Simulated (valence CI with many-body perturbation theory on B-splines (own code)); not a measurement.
Results of a calculation; reference values are marked as such.
# Level structure of Sg C

Level of theory: valence CI with perturbative core correlation (CI+MBPT): five valence electrons over a frozen Dirac-Fock core [He], a basis of 11 s, 11 p, 10 d, 8 f, 5 g, 2 h functions for each j, with the one-electron correlation potential Σ1 (screened to all orders), the two-electron term Σ2, the three-electron term Σ3, Breit, model QED; selected single and double excitations, second order for the rest, scaled by the run's own slope (own B-spline code, finite nucleus).

The last digits are not significant, and no measured levels were compared; by estimate large intervals hold to a few tenths of a per cent, small ones and those within an open d or f shell to about a per cent. Among the levels kept, up to 5700 cm⁻¹ of a level comes from second order outside the variational space, and about a tenth of that is noise between levels of different J, which matters for small intervals.

Levels 46 to 90 of 107, with energies above the lowest level, (2s^2 2p1/2^2 2p3/2) J=3/2. "Leading %" is the weight of the configuration and term that name the level; weights of strongly mixed levels are sums over their largest components and can fall short. In the jj column 3d3/2^4 stands for four electrons in 3d with j = 3/2.

| No. | Configuration | Term | J | E (eV) | Leading % | Second component | g | Leading jj |
| --- | --- | --- | --- | --- | --- | --- | --- | --- |
| 46 | 2s²2p²3p | ²D° | 3/2 | 28245 | 52 | 21 % 2s²2p²3p ²P° | 1.046 | 2s^2 2p1/2 2p3/2 3p3/2 (100 %) |
| 47 | 2s²2p²3p | ²F° | 7/2 | 28246 | 66 | 34 % 2s²2p²3p ⁴D° | 1.175 | 2s^2 2p1/2 2p3/2 3p3/2 (100 %) |
| 48 | 2s²2p²3p | ⁴S° | 3/2 | 28291 | 36 | 29 % 2s²2p²3p ²D° | 1.415 | 2s^2 2p1/2 2p3/2 3p3/2 (100 %) |
| 49 | 2s²2p²3p | ²D° | 5/2 | 28296 | 68 | 14 % 2s²2p²3p ²F° | 1.132 | 2s^2 2p1/2 2p3/2 3p3/2 (100 %) |
| 50 | 2s²2p²3p | ²P° | 1/2 | 28341 | 88 | 8 % 2s²2p²3p ⁴D° | 0.541 | 2s^2 2p1/2 2p3/2 3p3/2 (100 %) |
| 51 | 2s²2p²3d | ⁴F | 5/2 | 28397 | 48 | 42 % 2s²2p²3d ²F | 0.914 | 2s^2 2p1/2 2p3/2 3d3/2 (100 %) |
| 52 | 2s²2p²3d | ⁴F | 3/2 | 28401 | 43 | 26 % 2s²2p²3d ²P | 0.910 | 2s^2 2p1/2 2p3/2 3d3/2 (100 %) |
| 53 | 2s²2p²3d | ²G | 7/2 | 28411 | 58 | 25 % 2s²2p²3d ²F | 0.950 | 2s^2 2p1/2 2p3/2 3d3/2 (100 %) |
| 54 | 2s²2p²3d | ⁴D | 1/2 | 28416 | 75 | 16 % 2s²2p²3d ²P | 0.332 | 2s^2 2p1/2 2p3/2 3d3/2 (100 %) |
| 55 | 2s²2p²3d | ²D | 5/2 | 28431 | 39 | 27 % 2s²2p²3d ²F | 1.084 | 2s^2 2p1/2 2p3/2 3d3/2 (100 %) |
| 56 | 2s²2p²3d | ²D | 3/2 | 28437 | 48 | 19 % 2s²2p²3d ²P | 1.048 | 2s^2 2p1/2 2p3/2 3d3/2 (100 %) |
| 57 | 2s²2p²3d | ²P | 1/2 | 28455 | 40 | 27 % 2s²2p²3d ⁴P | 1.392 | 2s^2 2p1/2 2p3/2 3d3/2 (100 %) |
| 58 | 2s2p³3p | ⁴D | 7/2 | 28789 | 50 | 23 % 2s2p³3p ⁶P | 1.368 | 2s 2p1/2^2 2p3/2 3p3/2 (98 %) |
| 59 | 2s2p³3p | ²P | 3/2 | 28811 | 33 | 27 % 2s2p³3p ⁴P | 1.441 | 2s 2p1/2^2 2p3/2 3p3/2 (99 %) |
| 60 | 2s2p³3p | ⁴P | 5/2 | 28840 | 39 | 20 % 2s2p³3p ²D | 1.362 | 2s 2p1/2^2 2p3/2 3p3/2 (99 %) |
| 61 | 2s2p³3p | ²P | 1/2 | 28852 | 42 | 21 % 2s2p³3p ⁴P | 1.289 | 2s 2p1/2^2 2p3/2 3p3/2 (100 %) |
| 62 | 2s²2p²3d | ⁴D | 7/2 | 28901 | 47 | 37 % 2s²2p²3d ⁴F | 1.275 | 2s^2 2p1/2 2p3/2 3d5/2 (98 %) |
| 63 | 2s²2p²3d | ²G | 9/2 | 28911 | 66 | 34 % 2s²2p²3d ⁴F | 1.130 | 2s^2 2p1/2 2p3/2 3d5/2 (100 %) |
| 64 | 2s²2p²3d | ²P | 3/2 | 28922 | 46 | 21 % 2s²2p²3d ⁴P | 1.296 | 2s^2 2p1/2 2p3/2 3d5/2 (97 %) |
| 65 | 2s²2p²3d | ²F | 5/2 | 28925 | 42 | 22 % 2s²2p²3d ²D | 1.066 | 2s^2 2p1/2 2p3/2 3d5/2 (100 %) |
| 66 | 2s²2p²3d | ⁴P | 5/2 | 28938 | 30 | 30 % 2s²2p²3d ²D | 1.252 | 2s^2 2p1/2 2p3/2 3d5/2 (73 %) |
| 67 | 2s²2p²3d | ²F | 7/2 | 28949 | 72 | 15 % 2s²2p²3d ⁴F | 1.100 | 2s^2 2p1/2 2p3/2 3d5/2 (100 %) |
| 68 | 2s2p³3d | ⁴D° | 5/2 | 28952 | 29 | 15 % 2s2p³3d ⁶D° | 1.181 | 2s 2p1/2^2 2p3/2 3d3/2 (100 %) |
| 69 | 2s2p³3d | ²F° | 7/2 | 28961 | 29 | 21 % 2s2p³3d ⁴F° | 1.147 | 2s 2p1/2^2 2p3/2 3d3/2 (100 %) |
| 70 | 2s2p³3p | ²D | 5/2 | 28963 | 24 | 16 % 2s2p³3p ⁴P | 1.250 | 2s 2p1/2^2 2p3/2 3p3/2 (74 %) |
| 71 | 2s2p³3d | ⁴D° | 3/2 | 28964 | 30 | 20 % 2s2p³3d ⁶D° | 1.274 | 2s 2p1/2^2 2p3/2 3d3/2 (100 %) |
| 72 | 2s²2p²3d | ²P | 1/2 | 28967 | 42 | 30 % 2s²2p²3d ²S | 1.376 | 2s^2 2p1/2 2p3/2 3d5/2 (78 %) |
| 73 | 2s²2p²3d | ²D | 3/2 | 28969 | 56 | 21 % 2s²2p²3d ²P | 0.931 | 2s^2 2p1/2 2p3/2 3d5/2 (94 %) |
| 74 | 2s2p³3d | ⁴P° | 1/2 | 28977 | 46 | 22 % 2s2p³3d ⁶D° | 2.048 | 2s 2p1/2^2 2p3/2 3d3/2 (100 %) |
| 75 | 2s2p³3p | ²P | 3/2 | 28992 | 37 | 21 % 2s2p³3p ²D | 1.200 | 2s 2p1/2^2 2p3/2 3p3/2 (91 %) |
| 76 | 2s2p³3p | ⁴P | 1/2 | 29004 | 18 | 15 % 2s2p³3p ²S | 1.601 | 2s 2p1/2^2 2p3/2 3p3/2 (78 %) |
| 77 | 2s2p³3d | ²D° | 3/2 | 29107 | 41 | 17 % 2s2p³3d ⁴D° | 0.871 | 2s 2p1/2^2 2p3/2 3d3/2 (100 %) |
| 78 | 2s2p³3d | ²F° | 5/2 | 29110 | 38 | 20 % 2s2p³3d ⁴G° | 0.897 | 2s 2p1/2^2 2p3/2 3d3/2 (100 %) |
| 79 | 2s2p³3d | ⁴D° | 1/2 | 29127 | 43 | 32 % 2s2p³3d ²P° | 0.593 | 2s 2p1/2^2 2p3/2 3d3/2 (100 %) |
| 80 | 2s2p³3d | ⁴F° | 9/2 | 29444 | 52 | 23 % 2s2p³3d ⁶D° | 1.282 | 2s 2p1/2^2 2p3/2 3d5/2 (100 %) |
| 81 | 2s2p³3d | ²D° | 5/2 | 29482 | 29 | 16 % 2s2p³3d ⁴P° | 1.281 | 2s 2p1/2^2 2p3/2 3d5/2 (100 %) |
| 82 | 2s2p³3d | ⁴D° | 7/2 | 29486 | 41 | 17 % 2s2p³3d ²F° | 1.263 | 2s 2p1/2^2 2p3/2 3d5/2 (100 %) |
| 83 | 2s2p³3d | ²D° | 3/2 | 29502 | 32 | 19 % 2s2p³3d ⁴D° | 1.164 | 2s 2p1/2^2 2p3/2 3d5/2 (100 %) |
| 84 | 2s2p³3d | ²P° | 1/2 | 29532 | 51 | 22 % 2s2p³3d ⁴D° | 0.819 | 2s 2p1/2^2 2p3/2 3d5/2 (100 %) |
| 85 | 2s2p³3d | ²F° | 7/2 | 29615 | 37 | 22 % 2s2p³3d ⁴D° | 1.151 | 2s 2p1/2^2 2p3/2 3d5/2 (100 %) |
| 86 | 2s2p³3d | ²D° | 5/2 | 29638 | 42 | 11 % 2s2p³3d ⁴D° | 1.133 | 2s 2p1/2^2 2p3/2 3d5/2 (100 %) |
| 87 | 2s2p³3d | ²P° | 3/2 | 29644 | 34 | 17 % 2s2p³3d ²D° | 1.239 | 2s 2p1/2^2 2p3/2 3d5/2 (100 %) |
| 88 | 2s²2p²5s | ⁴P | 1/2 | 29820 | 45 | 33 % 2s²2p²5s ²S | 1.987 | 2s^2 2p1/2^2 5s (100 %) |
| 89 | 2s²2p²5p | ²P° | 1/2 | 29856 | 48 | 37 % 2s²2p²5p ⁴D° | 0.649 | 2s^2 2p1/2^2 5p1/2 (100 %) |
| 90 | 2s²2p²5p | ²P° | 3/2 | 30358 | 37 | 19 % 2s²2p²5p ⁴D° | 1.322 | 2s^2 2p1/2^2 5p3/2 (100 %) |

Cost: a run of the calculation behind this took 95 s of wall time on one thread of Arm Neoverse V1. The host was shared with other jobs, which can slow a run.
